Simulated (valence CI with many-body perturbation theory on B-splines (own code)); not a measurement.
# E1 line list for Fr⁵³⁺

Computed by configuration interaction combined with many-body perturbation theory (CI+MBPT): six valence electrons over a frozen Dirac-Fock core [Ar] 3d10, a basis of 9 s, 9 p, 8 d, 6 f, 3 g, 1 h functions for each j, with the one-electron correlation potential Σ1, the two-electron term Σ2, the three-electron term Σ3, Breit, model QED; selected CI, second order for the rest, scaled by the run's own slope (own B-spline code, finite nucleus).

The last digits are not significant, and no measured levels were compared; by estimate large intervals hold to a few tenths of a per cent, small ones and those within an open d or f shell to about a per cent. Among the levels kept, up to 620 cm⁻¹ of a level comes from second order outside the variational space, and about a tenth of that is noise between levels of different J, which matters for small intervals.

Lines 101 to 150 of 155 in falling wavelength, among levels below 494.18 eV, chosen from the strongest by gf and those to the six lowest levels. Wavelengths and rates use the calculated energies. Electric multipoles are in the length gauge with retardation, E1 and E2 with the static RPA response of the core. Weak lines are less certain than strong ones. Lines between different terms over intervals too small for the method are left out, as are lines whose strength nearly cancels. The highest levels of a list are the least certain.

Levels are named by their leading jj configuration (3d3/2^4 stands for four electrons in 3d with j = 3/2), which in mixed levels can hold well under half, so a name can repeat and another be missing. Letters in brackets count levels of one name in rising energy.

```
λ vac (nm)                               Upper                           Lower   A (s⁻¹)  log gf  Branch %
     5.284      (4s^2 4p1/2^2 4p3/2 4f5/2) J=1  (4s^2 4p1/2^2 4p3/2 4d5/2) J=2  5.69e+09   -2.15       1.3
     5.272  (4s^2 4p1/2 4p3/2^2 4d3/2) J=1 [c]        (4s^2 4p1/2 4p3/2^3) J=1  3.03e+08   -3.42       0.0
     5.238  (4s^2 4p1/2 4p3/2^2 4d5/2) J=3 [a]        (4s^2 4p1/2 4p3/2^3) J=2  1.38e+09   -2.40       4.4
     5.143      (4s^2 4p1/2^2 4p3/2 4f5/2) J=4  (4s^2 4p1/2^2 4p3/2 4d5/2) J=4  1.91e+10   -1.17       3.0
     5.030      (4s^2 4p1/2 4p3/2^2 4d5/2) J=1        (4s^2 4p1/2 4p3/2^3) J=2  1.22e+11   -0.86      52.1
     4.941                  (4s^2 4p3/2^4) J=0  (4s^2 4p1/2^2 4p3/2 4d3/2) J=1  7.76e+07   -4.55      17.8
     4.921      (4s^2 4p1/2 4p3/2^2 4d5/2) J=1        (4s^2 4p1/2 4p3/2^3) J=1  6.71e+10   -1.14      28.6
     4.920      (4s^2 4p1/2^2 4d3/2 4d5/2) J=3  (4s^2 4p1/2^2 4p3/2 4d3/2) J=3  8.96e+10   -0.64      24.1
     4.905      (4s^2 4p1/2 4p3/2^2 4d5/2) J=0        (4s^2 4p1/2 4p3/2^3) J=1  1.79e+11   -1.19     100.0
     4.872      (4s^2 4p1/2^2 4p3/2 4d5/2) J=2      (4s^2 4p1/2^2 4p3/2^2) J=2  2.87e+11   -0.29     100.0
     4.849      (4s^2 4p1/2^2 4d3/2 4d5/2) J=4  (4s^2 4p1/2^2 4p3/2 4d3/2) J=3  1.76e+11   -0.25      81.0
     4.840  (4s^2 4p1/2 4p3/2^2 4d5/2) J=2 [a]        (4s^2 4p1/2 4p3/2^3) J=2  3.85e+09   -2.17      26.2
     4.822      (4s^2 4p1/2^2 4d3/2 4d5/2) J=2  (4s^2 4p1/2^2 4p3/2 4d3/2) J=3  1.63e+10   -1.55       3.5
     4.821      (4s^2 4p1/2^2 4d3/2 4d5/2) J=3  (4s^2 4p1/2^2 4p3/2 4d3/2) J=2  2.45e+11   -0.22      65.8
     4.812      (4s^2 4p1/2^2 4d3/2 4d5/2) J=2  (4s^2 4p1/2^2 4p3/2 4d3/2) J=1  2.03e+11   -0.45      43.6
     4.763  (4s^2 4p1/2 4p3/2^2 4d5/2) J=3 [b]        (4s^2 4p1/2 4p3/2^3) J=2  9.64e+08   -2.64      78.1
     4.756      (4s^2 4p1/2^2 4d3/2 4d5/2) J=1  (4s^2 4p1/2^2 4p3/2 4d3/2) J=1  2.37e+11   -0.62      42.8
     4.742      (4s^2 4p1/2^2 4p3/2 4d5/2) J=1      (4s^2 4p1/2^2 4p3/2^2) J=0  5.32e+11   -0.27      85.8
     4.741      (4s^2 4p1/2^2 4d3/2 4d5/2) J=1  (4s^2 4p1/2^2 4p3/2 4d3/2) J=0  2.50e+11   -0.60      45.1
     4.739  (4s^2 4p1/2 4p3/2^2 4d5/2) J=2 [a]        (4s^2 4p1/2 4p3/2^3) J=1  9.56e+09   -1.79      65.0
     4.728      (4s^2 4p1/2^2 4d3/2 4d5/2) J=2  (4s^2 4p1/2^2 4p3/2 4d3/2) J=2  2.24e+11   -0.42      48.2
     4.673      (4s^2 4p1/2^2 4d3/2 4d5/2) J=1  (4s^2 4p1/2^2 4p3/2 4d3/2) J=2  3.45e+10   -1.47       6.2
     4.673  (4s^2 4p1/2 4p3/2^2 4d5/2) J=2 [b]        (4s^2 4p1/2 4p3/2^3) J=2  3.56e+11   -0.23      34.0
     4.631      (4s^2 4p1/2^2 4p3/2 4d5/2) J=3      (4s^2 4p1/2^2 4p3/2^2) J=2  1.00e+12    0.35     100.0
     4.578  (4s^2 4p1/2 4p3/2^2 4d5/2) J=2 [b]        (4s^2 4p1/2 4p3/2^3) J=1  6.50e+11    0.01      62.2
     4.547      (4s^2 4p1/2^2 4p3/2 4d5/2) J=1      (4s^2 4p1/2^2 4p3/2^2) J=2  8.83e+10   -1.09      14.2
     4.488      (4s^2 4p1/2^2 4p3/2 4f5/2) J=3  (4s^2 4p1/2^2 4p3/2 4d3/2) J=3  2.30e+10   -1.31       4.5
     4.415      (4s^2 4p1/2^2 4p3/2 4f5/2) J=2  (4s^2 4p1/2^2 4p3/2 4d3/2) J=3  2.95e+10   -1.37       6.3
     4.407      (4s^2 4p1/2^2 4p3/2 4f5/2) J=2  (4s^2 4p1/2^2 4p3/2 4d3/2) J=1  3.48e+11   -0.30      74.3
     4.406      (4s^2 4p1/2^2 4p3/2 4f5/2) J=3  (4s^2 4p1/2^2 4p3/2 4d3/2) J=2  4.78e+11   -0.01      93.4
     4.370      (4s^2 4p1/2^2 4p3/2 4f5/2) J=1  (4s^2 4p1/2^2 4p3/2 4d3/2) J=1  1.87e+11   -0.80      44.2
     4.357      (4s^2 4p1/2^2 4p3/2 4f5/2) J=1  (4s^2 4p1/2^2 4p3/2 4d3/2) J=0  1.97e+11   -0.77      46.7
     4.350      (4s^2 4p1/2^2 4p3/2 4f5/2) J=4  (4s^2 4p1/2^2 4p3/2 4d3/2) J=3  6.17e+11    0.20      95.8
     4.336      (4s^2 4p1/2^2 4p3/2 4f5/2) J=2  (4s^2 4p1/2^2 4p3/2 4d3/2) J=2  7.80e+10   -0.96      16.6
     4.300      (4s^2 4p1/2^2 4p3/2 4f5/2) J=1  (4s^2 4p1/2^2 4p3/2 4d3/2) J=2  2.66e+10   -1.65       6.3
     3.422            (4s 4p1/2^2 4p3/2^3) J=2      (4s^2 4p1/2^2 4p3/2^2) J=2  1.13e+12   -0.01      96.6
     3.380            (4s 4p1/2^2 4p3/2^3) J=1      (4s^2 4p1/2^2 4p3/2^2) J=0  6.75e+11   -0.46      31.7
     3.279            (4s 4p1/2^2 4p3/2^3) J=1      (4s^2 4p1/2^2 4p3/2^2) J=2  1.39e+12   -0.17      65.1
     3.046  (4s^2 4p1/2 4p3/2^2 4d3/2) J=1 [a]      (4s^2 4p1/2^2 4p3/2^2) J=0  5.70e+10   -1.62      28.6
     2.964  (4s^2 4p1/2 4p3/2^2 4d3/2) J=2 [a]      (4s^2 4p1/2^2 4p3/2^2) J=2  8.10e+09   -2.27      54.1
     2.964  (4s^2 4p1/2 4p3/2^2 4d3/2) J=1 [a]      (4s^2 4p1/2^2 4p3/2^2) J=2  1.17e+11   -1.33      59.0
     2.930  (4s^2 4p1/2 4p3/2^2 4d3/2) J=3 [a]      (4s^2 4p1/2^2 4p3/2^2) J=2  5.20e+10   -1.33      89.2
     2.849  (4s^2 4p1/2 4p3/2^2 4d3/2) J=2 [b]      (4s^2 4p1/2^2 4p3/2^2) J=2  2.38e+11   -0.84      97.1
     2.831  (4s^2 4p1/2 4p3/2^2 4d3/2) J=1 [b]      (4s^2 4p1/2^2 4p3/2^2) J=0  5.48e+10   -1.70       0.9
     2.781  (4s^2 4p1/2 4p3/2^2 4d3/2) J=3 [b]      (4s^2 4p1/2^2 4p3/2^2) J=2  4.43e+12    0.56     100.0
     2.773  (4s^2 4p1/2 4p3/2^2 4d3/2) J=1 [c]      (4s^2 4p1/2^2 4p3/2^2) J=0  5.01e+12    0.24      98.0
     2.770  (4s^2 4p1/2 4p3/2^2 4d3/2) J=2 [c]      (4s^2 4p1/2^2 4p3/2^2) J=2  5.07e+12    0.46     100.0
     2.760  (4s^2 4p1/2 4p3/2^2 4d3/2) J=1 [b]      (4s^2 4p1/2^2 4p3/2^2) J=2  5.83e+12    0.30      98.9
     2.705  (4s^2 4p1/2 4p3/2^2 4d3/2) J=1 [c]      (4s^2 4p1/2^2 4p3/2^2) J=2  9.97e+10   -1.48       2.0
     2.673      (4s^2 4p1/2 4p3/2^2 4d5/2) J=1      (4s^2 4p1/2^2 4p3/2^2) J=0  2.26e+10   -2.14       9.6
```

The run behind this took 14 min on one thread of Intel Xeon at 2.3 GHz. The host was shared with other jobs, which can slow a run.
